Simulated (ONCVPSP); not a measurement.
## Building the ONCV potential for americium (Am) (LDA (Perdew-Wang 92), fully relativistic).

ONCVPSP 4.0.1 was run on this input:

```
# ATOM AND REFERENCE CONFIGURATION
# atsym  z   nc   nv     iexc    psfile
  Am 95.00   13    4  -001012      upf
#
#   n    l    f
    1    0    2.00
    2    0    2.00
    2    1    6.00
    3    0    2.00
    3    1    6.00
    3    2   10.00
    4    0    2.00
    4    1    6.00
    4    2   10.00
    4    3   14.00
    5    0    2.00
    5    1    6.00
    5    2   10.00
    5    3    7.00
    6    0    2.00
    6    1    6.00
    7    0    2.00
#
# PSEUDOPOTENTIAL AND OPTIMIZATION
# lmax
    3
#
#   l,   rc,      ep,       ncon, nbas, qcut
    0    2.30    0.00    4    8    5.70
    1    2.00    0.00    3    6    4.70
    2    2.50    0.14    5    9    4.20
    3    1.30    0.00    4    9   15.90
#
# LOCAL POTENTIAL
# lloc, lpopt,  rc(5),   dvloc0
    4    5    0.85    2.00
#
# VANDERBILT-KLEINMAN-BYLANDER PROJECTORs
# l, nproj, debl
    0    2    3.10
    1    2    2.20
    2    2    1.20
    3    1    1.40
#
# MODEL CORE CHARGE
# icmod, fcfact, rcfact
    3    2.25    1.50
#
# LOG DERIVATIVE ANALYSIS
# epsh1, epsh2, depsh
   -3.00    5.00    0.02
#
# OUTPUT GRID
# rlmax, drl
    6.00    0.01
#
# TEST CONFIGURATIONS
# ncnf
    4
# nvcnf
#   n    l    f
    4
    5    3    7.00
    6    0    2.00
    6    1    6.00
    7    0    1.00
#
    4
    5    3    7.00
    6    0    2.00
    6    1    6.00
    7    0    0.00
#
    4
    5    3    6.00
    6    0    2.00
    6    1    6.00
    7    0    0.00
#
    5
    5    3    7.00
    6    0    2.00
    6    1    6.00
    7    0    0.00
    7    1    1.00
#
```

Command:

```bash
oncvpspr.x < Am.dat > Am.out
```

Resulting log (shortened: citation, most of the input echo, consistency checks and plot data are left out):

```
ONCVPSP  (Optimized Norm-Conservinng Vanderbilt PSeudopotential)
relativistic version 4.0.1

#   n    l    f        energy (Ha)
    1    0    2.00    -4.6026724D+03
    2    0    2.00    -8.7016741D+02
    2    1    6.00    -6.7468556D+02    -8.3985071D+02
    3    0    2.00    -2.2185325D+02
    3    1    6.00    -1.6971648D+02    -2.0809472D+02
    3    2   10.00    -1.4059555D+02    -1.4823686D+02
    4    0    2.00    -5.7511892D+01
    4    1    6.00    -4.1087352D+01    -5.1265269D+01
    4    2   10.00    -2.9385686D+01    -3.1235822D+01
    4    3   14.00    -1.5909061D+01    -1.6404614D+01
    5    0    2.00    -1.2922185D+01
    5    1    6.00    -7.9151738D+00    -1.0434795D+01
    5    2   10.00    -3.9173575D+00    -4.2917016D+00
    5    3    7.00    -7.7370816D-02    -1.1981757D-01
    6    0    2.00    -1.8674148D+00
    6    1    6.00    -7.5492057D-01    -1.1473169D+00
    7    0    2.00    -1.5003877D-01

Reference configufation results
  iterations    32
  all-electron total energy (Ha)   -3.05057993D+04

Begin loop to  construct optimized pseudo wave functions
and semi-local pseudopoentials for all angular momenta

Calculating optimized projector #   1

 for l=   0

    Fraction of norm inside rc  0.965500
    Optimizing pswf for qcut=   5.71 a_B^-1,  ecut=  16.28 Ha
    Residual kinetic energy error=  7.12D-07 Ha

    Energy error per electron        Cutoff
         Ha          eV             Ha
         0.01000     0.27211        8.04
         0.00100     0.02721       10.82
         0.00010     0.00272       12.92
         0.00001     0.00027       14.46

Calculating optimized projector #   2

 for l=   0

    Fraction of norm inside rc  0.075048
    Optimizing pswf for qcut=   5.71 a_B^-1,  ecut=  16.28 Ha
    Residual kinetic energy error=  1.14D-06 Ha

    Energy error per electron        Cutoff
         Ha          eV             Ha
         0.01000     0.27211        6.17
         0.00100     0.02721       10.04
         0.00010     0.00272       12.67
         0.00001     0.00027       14.53

   Wellstate for l =  1  n =  8 kap= -2
     eigenvalue =   1.4451
     asymptotic potential =   1.9451
     half-point radius =  4.3949

Calculating optimized projector #   1

 for l=   1

    Fraction of norm inside rc  0.657527
    Optimizing pswf for qcut=   4.71 a_B^-1,  ecut=  11.07 Ha
    Residual kinetic energy error=  4.31D-04 Ha

    Energy error per electron        Cutoff
         Ha          eV             Ha
         0.01000     0.27211        4.42
         0.00100     0.02721        9.83
         0.00010     0.00272       26.28
         0.00001     0.00027       53.30

Calculating optimized projector #   2

 for l=   1

    Fraction of norm inside rc  0.086652
    Optimizing pswf for qcut=   4.71 a_B^-1,  ecut=  11.07 Ha
    Residual kinetic energy error=  1.06D-03 Ha

    Energy error per electron        Cutoff
         Ha          eV             Ha
         0.01000     0.27211        6.54
         0.00100     0.02721       11.24
         0.00010     0.00272       27.06
         0.00001     0.00027       37.16

   Wellstate for l =  1  n =  8 kap=  1
     eigenvalue =   1.0527

Calculating optimized projector #   1

 for l=   1

    Fraction of norm inside rc  0.818720
    Optimizing pswf for qcut=   4.71 a_B^-1,  ecut=  11.07 Ha
    Residual kinetic energy error=  2.44D-04 Ha

    Energy error per electron        Cutoff
         Ha          eV             Ha
         0.01000     0.27211        4.91
         0.00100     0.02721        6.90
         0.00010     0.00272       24.88
         0.00001     0.00027       47.15

Calculating optimized projector #   2

 for l=   1

    Fraction of norm inside rc  0.093538
    Optimizing pswf for qcut=   4.71 a_B^-1,  ecut=  11.07 Ha
    Residual kinetic energy error=  8.84D-04 Ha

    Energy error per electron        Cutoff
         Ha          eV             Ha
         0.01000     0.27211        5.21
         0.00100     0.02721       10.71
         0.00010     0.00272       31.76
         0.00001     0.00027       41.01

WARNING wellstate: moderately localized bound state found for n= 6 l=  2
WARNING scattering state with energy  0.05000000
WARNING will be used for the first projector

   Wellstate for l =  2  n =  7 kap= -3
     eigenvalue =   0.0500
     asymptotic potential =   0.5500
     half-point radius = 29.3784

   Wellstate for l =  2  n =  8 kap= -3
     eigenvalue =   1.2500
     asymptotic potential =   1.7500
     half-point radius =  5.7027

Calculating optimized projector #   1

 for l=   2

    Fraction of norm inside rc  0.050908
    Optimizing pswf for qcut=   4.20 a_B^-1,  ecut=   8.81 Ha
    Residual kinetic energy error=  8.30D-06 Ha

    Energy error per electron        Cutoff
         Ha          eV             Ha
         0.01000     0.27211        2.17
         0.00100     0.02721        3.75
         0.00010     0.00272        5.12
         0.00001     0.00027        7.86

Calculating optimized projector #   2

 for l=   2

    Fraction of norm inside rc  0.133410
    Optimizing pswf for qcut=   4.20 a_B^-1,  ecut=   8.81 Ha
    Residual kinetic energy error=  1.38D-04 Ha

    Energy error per electron        Cutoff
         Ha          eV             Ha
         0.01000     0.27211        4.31
         0.00100     0.02721        5.71
         0.00010     0.00272        9.50
         0.00001     0.00027       26.31

   Wellstate for l =  2  n =  6 kap=  2
     eigenvalue =   0.1400

   Wellstate for l =  2  n =  8 kap=  2
     eigenvalue =   1.1399

Calculating optimized projector #   1

 for l=   2

    Fraction of norm inside rc  0.335752
    Optimizing pswf for qcut=   4.20 a_B^-1,  ecut=   8.81 Ha
    Residual kinetic energy error=  3.02D-05 Ha

    Energy error per electron        Cutoff
         Ha          eV             Ha
         0.01000     0.27211        3.70
         0.00100     0.02721        5.21
         0.00010     0.00272        6.86
         0.00001     0.00027       27.27

Calculating optimized projector #   2

 for l=   2

    Fraction of norm inside rc  0.130750
    Optimizing pswf for qcut=   4.20 a_B^-1,  ecut=   8.81 Ha
    Residual kinetic energy error=  9.86D-05 Ha

    Energy error per electron        Cutoff
         Ha          eV             Ha
         0.01000     0.27211        4.67
         0.00100     0.02721        6.26
         0.00010     0.00272        8.19
         0.00001     0.00027       24.79

Calculating optimized projector #   1

 for l=   3

    Fraction of norm inside rc  0.549889
    Optimizing pswf for qcut=  15.89 a_B^-1,  ecut= 126.27 Ha
    Residual kinetic energy error=  2.57D-06 Ha

    Energy error per electron        Cutoff
         Ha          eV             Ha
         0.01000     0.27211       59.57
         0.00100     0.02721       75.93
         0.00010     0.00272       90.07
         0.00001     0.00027      103.21

Calculating optimized projector #   1

 for l=   3

    Fraction of norm inside rc  0.581445
    Optimizing pswf for qcut=  15.89 a_B^-1,  ecut= 126.27 Ha
    Residual kinetic energy error=  4.48D-07 Ha

    Energy error per electron        Cutoff
         Ha          eV             Ha
         0.01000     0.27211       59.03
         0.00100     0.02721       74.24
         0.00010     0.00272       87.10
         0.00001     0.00027       98.20

Construct Vanderbilt / Kleinmman-Bylander projectors

B matrix Hermiticity error, ll=  0  kap= -1
   1   2    1.7341D-04

  Orthonormal projector coefficients  2.0091E+01  1.4415E+00

B matrix Hermiticity error, ll=  1  kap= -2
   1   2   -2.4553D-04

  Orthonormal projector coefficients  1.5199E+01  1.3041E+00

B matrix Hermiticity error, ll=  1  kap=  1
   1   2   -3.2744D-04

  Orthonormal projector coefficients  1.6514E+01  1.3935E+00

B matrix Hermiticity error, ll=  2  kap= -3
   1   2    2.6710D-05

  Orthonormal projector coefficients  7.8086E+00  4.8716E-01

B matrix Hermiticity error, ll=  2  kap=  2
   1   2   -7.0975D-05

  Orthonormal projector coefficients  8.1798E+00  5.0029E-01

 Orthonormal scalar projector coefficients, l =  1
  1.5544E+01  1.3641E+00  6.0847E-02  1.6375E-03

 Orthonormal spin-orbit projector coefficients, l =  1
 -2.2242E+00  1.1922E+00  1.2191E-01 -2.6144E-02

 Orthonormal scalar projector coefficients, l =  2
  7.9516E+00  4.9433E-01  3.4630E-03  8.7742E-05

 Orthonormal spin-orbit projector coefficients, l =  2
 -2.6428E-01  9.2461E-02  1.9217E-02 -1.1304E-03

 Orthonormal scalar projector coefficients, l =  3
  2.3461E+00  7.6228E-03

 Orthonormal spin-orbit projector coefficients, l =  3
 -9.2483E-02  6.4459E-02

Model core correction analysis
  based on d2Exc/dn_idn_j

d2excae - all-electron derivatives

   -1.170808D-02   -1.167812D-02   -9.141248D-03   -2.250174D-03
   -1.167807D-02   -1.592399D-02   -1.267817D-02   -1.216100D-03
   -9.141204D-03   -1.267817D-02   -1.326397D-02   -2.906245D-03
   -2.249803D-03   -1.216084D-03   -2.905986D-03   -1.954587D-02

d2excps - pseudofunction derivatives with no core correction

   -2.607786D-02   -2.402441D-02   -1.664091D-02   -3.498839D-03
   -2.402448D-02   -2.524079D-02   -1.886357D-02   -2.004327D-03
   -1.664094D-02   -1.886363D-02   -1.909479D-02   -3.954163D-03
   -3.498293D-03   -2.004325D-03   -3.953700D-03   -2.214278D-02

rms 2nd derivative error    7.221788E-03

rmatch, rhocmatch    1.0882    8.5609

Teter function model core charge with specified parameters

d2excps - pseudofunction derivatives with core correction

   -1.917355D-02   -1.819437D-02   -1.363895D-02   -3.082125D-03
   -1.819435D-02   -1.946935D-02   -1.573379D-02   -1.629459D-03
   -1.363887D-02   -1.573374D-02   -1.692557D-02   -3.785236D-03
   -3.081542D-03   -1.629420D-03   -3.784769D-03   -2.211036D-02

rms 2nd derivative error    3.837419E-03

Pseudoatom total energy  -84.334833

Diagnostic tests using Vanderbilt-Kleinman-Bylander pseudopotentials
  relativistic with J = L +/- 1/2 projectors

   l  kap   rcore       rmatch      e in        delta e    norm test   slope test

   0  -1   2.3123870   2.3825961  -1.8674148   0.0000010   1.0001602   1.0001510
   0  -1   2.3123870   2.3825961  -0.1500388   0.0000013   1.0000262   1.0000217

   1  -2   2.0031293   2.0639487  -0.7549206   0.0000393   1.0001030   1.0002031
   1   1   2.0031293   2.0639487  -1.1473169   0.0000528   1.0001612   1.0002079
   1  -2   2.0031293   2.0639487   1.4450794  -0.0000009   1.0003592   1.0003592
   1   1   2.0031293   2.0639487   1.3389714   0.0000808   1.0002815   1.0002815

   2  -3   2.5143878   2.5907300   0.0500000   0.0000013   1.0000855   1.0000855
   2   2   2.5143878   2.5907300  -0.0600986   0.0000020   1.0000828   1.0000828
   2  -3   2.5143878   2.5907300   1.2500000   0.0000026   1.0002011   1.0002011
   2   2   2.5143878   2.5907300   1.2316041   0.0000042   1.0001983   1.0001983

   3  -4   1.3021301   1.3416656  -0.0773708  -0.0000012   1.0000036   1.0000459
   3   3   1.3021301   1.3416656  -0.1198176   0.0000721   1.0000288   0.9999009

Diagnostic tests using Vanderbilt-Kleinman-Bylander pseudopotentials
  relativistic with scalar and spin-orbit non-local projectors

   l  kap   rcore       rmatch      e in        delta e    norm test   slope test

   0  -1   2.3123870   2.3825961  -1.8674148   0.0000010   1.0001602   1.0001510
   0  -1   2.3123870   2.3825961  -0.1500388   0.0000013   1.0000262   1.0000217

   1  -2   2.0031293   2.0639487  -0.7549206  -0.0002748   1.0000698   0.9995984
   1   1   2.0031293   2.0639487  -1.1473169  -0.0002478   1.0001073   0.9999060
   1  -2   2.0031293   2.0639487   1.4450794  -0.0000178   1.0003169   1.0003169
   1   1   2.0031293   2.0639487   1.3389714   0.0000309   1.0003411   1.0003411

   2  -3   2.5143878   2.5907300   0.0500000  -0.0004043   1.0000539   1.0000539
   2   2   2.5143878   2.5907300  -0.0600986  -0.0003907   1.0000492   1.0000492
   2  -3   2.5143878   2.5907300   1.2500000  -0.0001064   1.0000395   1.0000395
   2   2   2.5143878   2.5907300   1.2316041  -0.0000583   1.0000629   1.0000629

   3  -4   1.3021301   1.3416656  -0.0773708  -0.0000012   1.0000036   1.0000459
   3   3   1.3021301   1.3416656  -0.1198176   0.0000721   1.0000288   0.9999009

Ghost test for J = L + 1/2

 Testing for bound ghosts
   n   l    E NL Schr. Eq   E Basis Diag.   E Cutoff

       0                      -20.534367     49.57  WARNING - GHOST(-)
   1   0       -1.867414       -1.867403     49.57
   2   0       -0.150037       -0.129880     49.57

       1                       -9.320395     38.74  WARNING - GHOST(-)
   2   1       -0.754881       -0.754733     38.74

       2                       -2.373854     69.93  WARNING - GHOST(-)
   3   2       -0.044986       -0.034045     69.93

   4   3       -0.077372       -0.065145    229.02

 Testing for highly-localized positive-energy ghosts
       l    <radius>/rc     E Basis Diag.   E Cutoff

       0        0.597847        2.949832     49.57  WARNING - GHOST(+)

Ghost test for J = L - 1/2

 Testing for bound ghosts
   n   l    E NL Schr. Eq   E Basis Diag.   E Cutoff

       0                      -20.534367     49.57  WARNING - GHOST(-)
   1   0       -1.867414       -1.867403     49.57
   2   0       -0.150037       -0.129880     49.57

       1                       -6.808379     38.74  WARNING - GHOST(-)
   2   1       -1.147264       -1.147268     38.74

       2                       -1.900388     69.93  WARNING - GHOST(-)
   3   2       -0.060463       -0.052754     69.93

   4   3       -0.119745       -0.110184    229.02

 Testing for highly-localized positive-energy ghosts
       l    <radius>/rc     E Basis Diag.   E Cutoff

       0        0.597847        2.949832     49.57  WARNING - GHOST(+)

Test configuration 0

   n   l kap    f        eae           eps        diff
   1   0  -1  2.0000-4602.67237085
   2   0  -1  2.0000 -870.16741061
   2   1  -2  4.0000 -674.68556118
   2   1   1  2.0000 -839.85071386
   3   0  -1  2.0000 -221.85325134
   3   1  -2  4.0000 -169.71648292
   3   1   1  2.0000 -208.09471550
   3   2  -3  6.0000 -140.59555186
   3   2   2  4.0000 -148.23686314
   4   0  -1  2.0000  -57.51189247
   4   1  -2  4.0000  -41.08735166
   4   1   1  2.0000  -51.26526901
   4   2  -3  6.0000  -29.38568550
   4   2   2  4.0000  -31.23582220
   4   3  -4  8.0000  -15.90906098
   4   3   3  6.0000  -16.40461399
   5   0  -1  2.0000  -12.92218455
   5   1  -2  4.0000   -7.91517377
   5   1   1  2.0000  -10.43479472
   5   2  -3  6.0000   -3.91735753
   5   2   2  4.0000   -4.29170165
   5   3  -4  4.0000   -0.07737082   -0.07737202   -1.21E-06
   5   3   3  3.0000   -0.11981757   -0.11974548    7.21E-05
   6   0  -1  2.0000   -1.86741475   -1.86741373    1.03E-06
   6   1  -2  4.0000   -0.75492057   -0.75488127    3.93E-05
   6   1   1  2.0000   -1.14731694   -1.14726417    5.28E-05
   7   0  -1  2.0000   -0.15003877   -0.15003749    1.27E-06

    Total energies and differences
      AE_ref= -3.05057993E+04  AE_tst= -3.05057993E+04  dif=  0.00E+00
      PS_ref= -8.43348325E+01  PS_tst= -8.43348325E+01  dif=  9.95E-14
      PSP excitation error= -9.95E-14

Test configuration 1

   n   l kap    f        eae           eps        diff
   1   0  -1  2.0000-4602.90519553
   2   0  -1  2.0000 -870.39888783
   2   1  -2  4.0000 -674.91700657
   2   1   1  2.0000 -840.08242653
   3   0  -1  2.0000 -222.08363769
   3   1  -2  4.0000 -169.94684563
   3   1   1  2.0000 -208.32516885
   3   2  -3  6.0000 -140.82595417
   3   2   2  4.0000 -148.46730531
   4   0  -1  2.0000  -57.74241745
   4   1  -2  4.0000  -41.31791149
   4   1   1  2.0000  -51.49579625
   4   2  -3  6.0000  -29.61623400
   4   2   2  4.0000  -31.46636606
   4   3  -4  8.0000  -16.13949713
   4   3   3  6.0000  -16.63504430
   5   0  -1  2.0000  -13.15282854
   5   1  -2  4.0000   -8.14612618
   5   1   1  2.0000  -10.66550468
   5   2  -3  6.0000   -4.14880503
   5   2   2  4.0000   -4.52301721
   5   3  -4  4.0000   -0.30939146   -0.30948372   -9.23E-05
   5   3   3  3.0000   -0.35215093   -0.35218478   -3.38E-05
   6   0  -1  2.0000   -2.10185343   -2.10154897    3.04E-04
   6   1  -2  4.0000   -0.98888641   -0.98874348    1.43E-04
   6   1   1  2.0000   -1.38198175   -1.38173248    2.49E-04
   7   0  -1  1.0000   -0.34323541   -0.34321381    2.16E-05

    Total energies and differences
      AE_ref= -3.05057993E+04  AE_tst= -3.05055546E+04  dif=  2.45E-01
      PS_ref= -8.43348325E+01  PS_tst= -8.40901548E+01  dif=  2.45E-01
      PSP excitation error=  5.66E-05

Test configuration 2

   n   l kap    f        eae           eps        diff
   1   0  -1  2.0000-4603.17318422
   2   0  -1  2.0000 -870.66485153
   2   1  -2  4.0000 -675.18291384
   2   1   1  2.0000 -840.34872215
   3   0  -1  2.0000 -222.34804147
   3   1  -2  4.0000 -170.21121200
   3   1   1  2.0000 -208.58966743
   3   2  -3  6.0000 -141.09037636
   3   2   2  4.0000 -148.73178439
   4   0  -1  2.0000  -58.00698055
   4   1  -2  4.0000  -41.58251182
   4   1   1  2.0000  -51.76036247
   4   2  -3  6.0000  -29.88081485
   4   2   2  4.0000  -31.73094394
   4   3  -4  8.0000  -16.40392181
   4   3   3  6.0000  -16.89946239
   5   0  -1  2.0000  -13.41742865
   5   1  -2  4.0000   -8.41109010
   5   1   1  2.0000  -10.93018256
   5   2  -3  6.0000   -4.41435598
   5   2   2  4.0000   -4.78841171
   5   3  -4  4.0000   -0.57465518   -0.57493764   -2.82E-04
   5   3   3  3.0000   -0.61786925   -0.61812107   -2.52E-04
   6   0  -1  2.0000   -2.37060360   -2.36996591    6.38E-04
   6   1  -2  4.0000   -1.25504996   -1.25473604    3.14E-04
   6   1   1  2.0000   -1.65038910   -1.64988445    5.05E-04
   7   0  -1  0.0000   -0.54879318   -0.54879318    0.00E+00

    Total energies and differences
      AE_ref= -3.05057993E+04  AE_tst= -3.05051082E+04  dif=  6.91E-01
      PS_ref= -8.43348325E+01  PS_tst= -8.36437971E+01  dif=  6.91E-01
      PSP excitation error=  9.52E-05

Test configuration 3

psatom_r: WARNING lschvkbb convergence error n,l,kap,iter=   4   3  -4

ea(ii),et,emin,emax -7.737202E-02 -8.510923E-02 -8.510923E-02 -8.510923E-02

psatom_r: WARNING lschvkbb convergence error n,l,kap,iter=   4   3  -4

ea(ii),et,emin,emax -7.737202E-02 -6.963482E-02 -6.963482E-02 -6.963482E-02

psatom_r: WARNING lschvkbb convergence error n,l,kap,iter=   1   0  -1

ea(ii),et,emin,emax -1.879630E+00 -1.691667E+00 -1.691667E+00 -1.691667E+00

psatom_r: WARNING lschvkbb convergence error n,l,kap,iter=   2   1  -2

ea(ii),et,emin,emax -7.657361E-01 -6.891625E-01 -6.891625E-01 -6.891625E-01

psatom_r: WARNING lschvkbb convergence error n,l,kap,iter=   2   0  -1

ea(ii),et,emin,emax -1.570265E-01 -1.413238E-01 -1.413238E-01 -1.413238E-01
run_config_r: WARNING for fully non-local PS atom,
 WARNING no output for configuration 4

Test configuration 4

   n   l kap    f        eae           eps        diff
   1   0  -1  2.0000-4602.95794643
   2   0  -1  2.0000 -870.45080297
   2   1  -2  4.0000 -674.96886781
   2   1   1  2.0000 -840.13441667
   3   0  -1  2.0000 -222.13501181
   3   1  -2  4.0000 -169.99820431
   3   1   1  2.0000 -208.37656767
   3   2  -3  6.0000 -140.87733262
   3   2   2  4.0000 -148.51870179
   4   0  -1  2.0000  -57.79393777
   4   1  -2  4.0000  -41.36945408
   4   1   1  2.0000  -51.54731416
   4   2  -3  6.0000  -29.66777012
   4   2   2  4.0000  -31.51789786
   4   3  -4  8.0000  -16.19096889
   4   3   3  6.0000  -16.68651181
   5   0  -1  2.0000  -13.20443200
   5   1  -2  4.0000   -8.19789508
   5   1   1  2.0000  -10.71714262
   5   2  -3  6.0000   -4.20084056
   5   2   2  4.0000   -4.57498031
   5   3  -4  4.0000   -0.36130582   -0.36153628   -2.30E-04
   5   3   3  3.0000   -0.40426548   -0.40446586   -2.00E-04
   6   0  -1  2.0000   -2.15547738   -2.15500065    4.77E-04
   6   1  -2  4.0000   -1.04102890   -1.04068525    3.44E-04
   6   1   1  2.0000   -1.43536705   -1.43490516    4.62E-04
   7   0  -1  0.0000   -0.37577424   -0.54879318   -1.73E-01
   7   1  -2  0.6667   -0.21201079   -0.21199735    1.34E-05
   7   1   1  0.3333   -0.25032619   -0.25032185    4.34E-06

    Total energies and differences
      AE_ref= -3.05057993E+04  AE_tst= -3.05054058E+04  dif=  3.94E-01
      PS_ref= -8.43348325E+01  PS_tst= -8.39414100E+01  dif=  3.93E-01
      PSP excitation error=  8.14E-05
```

Note: ghosts flagged at negative energy: s at -558.8 eV, p3/2 at -253.6 eV, d5/2 at -64.6 eV, p1/2 at -185.3 eV, d3/2 at -51.7 eV; GHOST(+) flagged for s at 80.3 eV. A true bound ghost makes a file unfit for plane-wave use.

The run took about 8.7 s on one core of a shared server CPU.
